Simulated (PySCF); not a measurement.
C7H8CuN, triplet (typed; the unrestricted solution is spin-contaminated), at the geometry of the source list (the multiplicity is a formal guess); TPSS/STO-3G in PySCF.

Input for PySCF:
```python
from pyscf import gto, scf, dft

mol = gto.Mole()
mol.atom = '''
    Cu   -0.157000   -0.059400   -0.229700
    C    -2.087700   -0.647200   -0.994900
    C    -1.127100   -1.601800   -1.390600
    C    -0.173700   -0.950500   -2.200600
    C    -0.544900    0.406300   -2.306000
    C    -1.727800    0.593800   -1.561200
    H    -2.982700   -0.848100   -0.429000
    H    -1.161100   -2.657900   -1.178200
    H     0.648700   -1.422000   -2.713500
    H    -0.054800    1.149800   -2.913100
    H    -2.299800    1.505300   -1.501300
    C     2.203800    0.856200    3.288500
    N     1.445500    0.562900    2.160500
    C     0.811600    0.313300    1.216200
    H     2.130800    1.922600    3.509600
    H     3.247200    0.593900    3.105200
    H     1.829200    0.282900    4.138400
'''
mol.basis = 'sto-3g'
mol.charge = 0
mol.spin = 2
mol.verbose = 4
mol.build()

mf = dft.UKS(mol)
mf.xc = 'tpss'
mf.kernel()
```

Write the output that PySCF gives for this input, abridged.


```
PySCF version 2.14.0

[INPUT] verbose = 4
[INPUT] num. atoms = 17
[INPUT] num. electrons = 86
[INPUT] charge = 0
[INPUT] spin (= nelec alpha-beta = 2S) = 2
[INPUT] symmetry False subgroup None
[INPUT] Mole.unit = angstrom
[INPUT] Symbol           X                Y                Z      unit          X                Y                Z       unit  Magmom
[...]
nuclear repulsion = 649.310695229048
number of shells = 40
number of NR pGTOs = 198
number of NR cGTOs = 66
basis = sto-3g
ecp = {}

******** <class 'pyscf.dft.uks.UKS'> ********
method = UKS
initial guess = minao
damping factor = 0
level_shift factor = 0
DIIS = <class 'pyscf.scf.diis.CDIIS'>
diis_start_cycle = 1
diis_space = 8
diis_damp = 0
SCF conv_tol = 1e-09
SCF conv_tol_grad = None
SCF max_cycles = 50
direct_scf = True
direct_scf_tol = 1e-13
number electrons alpha = 44  beta = 42
XC library pyscf.dft.libxc version 7.1.2
    S. Lehtola, C. Steigemann, M. J. T. Oliveira, and M. A. L. Marques,  SoftwareX 7, 1–5 (2018)
XC functionals = tpss
    J. Tao, J. P. Perdew, V. N. Staroverov, and G. E. Scuseria,  Phys. Rev. Lett. 91, 146401 (2003)
    J. P. Perdew, J. Tao, V. N. Staroverov, and G. E. Scuseria,  J. Chem. Phys. 120, 6898 (2004)
    J. Tao, J. P. Perdew, V. N. Staroverov, and G. E. Scuseria,  Phys. Rev. Lett. 91, 146401 (2003)
    J. P. Perdew, J. Tao, V. N. Staroverov, and G. E. Scuseria,  J. Chem. Phys. 120, 6898 (2004)
radial grids:
    Treutler-Ahlrichs [JCP 102, 346 (1995); DOI:10.1063/1.469408] (M4) radial grids

becke partition: Becke, JCP 88, 2547 (1988); DOI:10.1063/1.454033
pruning grids: <function nwchem_prune>
grids dens level: 3
symmetrized grids: False
atomic radii adjust function: <function treutler_atomic_radii_adjust>
small_rho_cutoff = 0
Set gradient conv threshold to 3.16228e-05
tot grids = 211832
init E= -1943.41323317529

cycle= 1 E= -1918.23468141233  delta_E= 25.2  |g|= 3.58  |ddm|= 6.66

cycle= 2 E= -1929.59498095161  delta_E= -11.4  |g|= 2.46  |ddm|= 8.69

cycle= 3 E= -1925.11896107833  delta_E= 4.48  |g|= 2.75  |ddm|=   11
cycle= 4 E= -1900.73054167829  delta_E= 24.4  |g|= 4.37  |ddm|= 11.9
cycle= 5 E= -1941.92307286226  delta_E= -41.2  |g|= 1.32  |ddm|= 9.17

cycle= 6 E= -1920.53538445254  delta_E= 21.4  |g|= 4.45  |ddm|= 5.34

cycle= 7 E= -1920.43193260299  delta_E= 0.103  |g|= 4.41  |ddm|= 0.0428

cycle= 8 E= -1923.56047565242  delta_E= -3.13  |g|= 5.41  |ddm|= 1.05

cycle= 9 E= -1924.50350898645  delta_E= -0.943  |g|= 5.46  |ddm|= 0.409

[...]

cycle= 21 E= -1933.224229874  delta_E= 1.12  |g|= 4.84  |ddm|= 0.47

cycle= 22 E= -1939.38627385902  delta_E= -6.16  |g|= 3.66  |ddm|= 2.15
cycle= 23 E= -1940.79082243771  delta_E= -1.4  |g|= 1.86  |ddm|= 4.16

cycle= 24 E= -1933.20144201747  delta_E= 7.59  |g|=  3.2  |ddm|= 5.43

cycle= 25 E= -1943.17841414308  delta_E= -9.98  |g|= 1.13  |ddm|= 4.03
cycle= 26 E= -1943.28396545408  delta_E= -0.106  |g|= 1.11  |ddm|= 2.45

cycle= 27 E= -1944.00832132335  delta_E= -0.724  |g|= 0.203  |ddm|= 1.27

cycle= 28 E= -1944.02265137359  delta_E= -0.0143  |g|= 0.165  |ddm|= 0.583

cycle= 29 E= -1944.040423023  delta_E= -0.0178  |g|= 0.0415  |ddm|= 0.431

cycle= 30 E= -1944.04097578579  delta_E= -0.000553  |g|= 0.0339  |ddm|= 0.155

cycle= 31 E= -1944.04159307458  delta_E= -0.000617  |g|= 0.0153  |ddm|= 0.0644

cycle= 32 E= -1944.04129437855  delta_E= 0.000299  |g|= 0.0291  |ddm|= 0.0411

cycle= 33 E= -1944.04151250484  delta_E= -0.000218  |g|= 0.0208  |ddm|= 0.0141

cycle= 34 E= -1944.04175323082  delta_E= -0.000241  |g|= 0.00245  |ddm|= 0.0687

cycle= 35 E= -1944.0417580502  delta_E= -4.82e-06  |g|= 0.000955  |ddm|= 0.0115

cycle= 36 E= -1944.04176145132  delta_E= -3.4e-06  |g|= 0.00105  |ddm|= 0.0261

cycle= 37 E= -1944.04176466416  delta_E= -3.21e-06  |g|= 0.000807  |ddm|= 0.0217

cycle= 38 E= -1944.04176744121  delta_E= -2.78e-06  |g|= 0.000733  |ddm|= 0.0207

cycle= 39 E= -1944.04178307864  delta_E= -1.56e-05  |g|= 0.000746  |ddm|= 0.139

cycle= 40 E= -1944.04178214856  delta_E= 9.3e-07  |g|= 0.000784  |ddm|= 0.00964

cycle= 41 E= -1944.04178793342  delta_E= -5.78e-06  |g|= 0.000392  |ddm|= 0.0625

cycle= 42 E= -1944.04178877571  delta_E= -8.42e-07  |g|= 0.000847  |ddm|= 0.0156

cycle= 43 E= -1944.04179507666  delta_E= -6.3e-06  |g|= 0.00141  |ddm|= 0.161

cycle= 44 E= -1944.04179533553  delta_E= -2.59e-07  |g|= 0.000918  |ddm|= 0.0309

cycle= 45 E= -1944.04179620047  delta_E= -8.65e-07  |g|= 0.000572  |ddm|= 0.0199

cycle= 46 E= -1944.04179676203  delta_E= -5.62e-07  |g|= 0.000306  |ddm|= 0.016

cycle= 47 E= -1944.04179720814  delta_E= -4.46e-07  |g|= 0.000246  |ddm|= 0.0336

cycle= 48 E= -1944.04179728538  delta_E= -7.72e-08  |g|= 8.66e-05  |ddm|= 0.00101

cycle= 49 E= -1944.04179733056  delta_E= -4.52e-08  |g|= 7.91e-05  |ddm|= 0.00527

cycle= 50 E= -1944.04179736114  delta_E= -3.06e-08  |g|= 3.35e-05  |ddm|= 0.0133
SCF not converged.
SCF energy = -1944.04179736114 after 50 cycles  <S^2> = 2.1095995  2S+1 = 3.0721976
```

The run did not converge; its last values are not results.
